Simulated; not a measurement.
Relaxation of CH$_{4}$F$_{2}$OSi (9 atoms, charge 0, multiplicity 1), to a largest force component of 0.03 eV/Å in at most 50 steps.

Level of theory: RKS PBE0/def2-SVP.

```xyz
9
Properties=species:S:1:pos:R:3:forces:R:3
Si -0.821 0.152 0.146 0.27 0.05 -0.01
H 1.397 -0.280 1.565 0.70 0.20 -0.51
O 1.961 -0.003 0.811 -0.97 -0.22 0.54
C 2.580 -1.147 0.266 -0.02 0.00 -0.01
H 1.852 -1.856 -0.166 0.00 0.01 0.00
H 3.242 -0.806 -0.542 0.00 0.01 0.00
H 3.200 -1.674 1.012 0.01 -0.01 0.00
F -0.760 1.258 -1.048 0.00 0.00 0.00
F -0.522 -1.208 -0.712 0.01 -0.04 -0.02
```

**Question.** Where does it end, and by what steps?

**Answer.** The forces met the threshold. After 13 steps the energy has fallen by 0.459 eV; F8 moved furthest, 1.30 Å. Joined: Si1–O3 (2.86 → 2.09 Å).

| step | energy less start (eV) | largest force component (eV/Å) | accepted |
| --- | --- | --- | --- |
| 0 | 0.0000 | 0.971 | yes |
| 1 | -0.0907 | 0.819 | yes |
| 2 | -0.1709 | 1.522 | yes |
| 3 | -0.2750 | 1.052 | yes |
| 4 | -0.3478 | 0.468 | yes |
| 5 | -0.3801 | 0.228 | yes |
| 6 | -0.4029 | 0.225 | yes |
| 7 | -0.4232 | 0.147 | yes |
| 8 | -0.4435 | 0.377 | yes |
| 9 | -0.4511 | 0.347 | yes |
| 10 | -0.4527 | 0.237 | yes |
| 11 | -0.4583 | 0.038 | yes |
| 12 | -0.4585 | 0.044 | yes |
| 13 | -0.4587 | 0.016 | yes |

```xyz
9
Properties=species:S:1:pos:R:3
Si -0.423 0.286 0.099
H 1.256 -0.708 1.822
O 1.389 -0.271 0.971
C 2.330 -0.995 0.170
H 1.972 -2.015 -0.028
H 2.399 -0.447 -0.776
H 3.308 -1.007 0.670
F 0.476 0.870 -1.160
F -0.578 -1.275 -0.435
```

Run time: 29 s on 2 threads of AMD EPYC 7R43 64-Core Processor (Zen 3), on a shared host, peak memory 0.2 GiB.
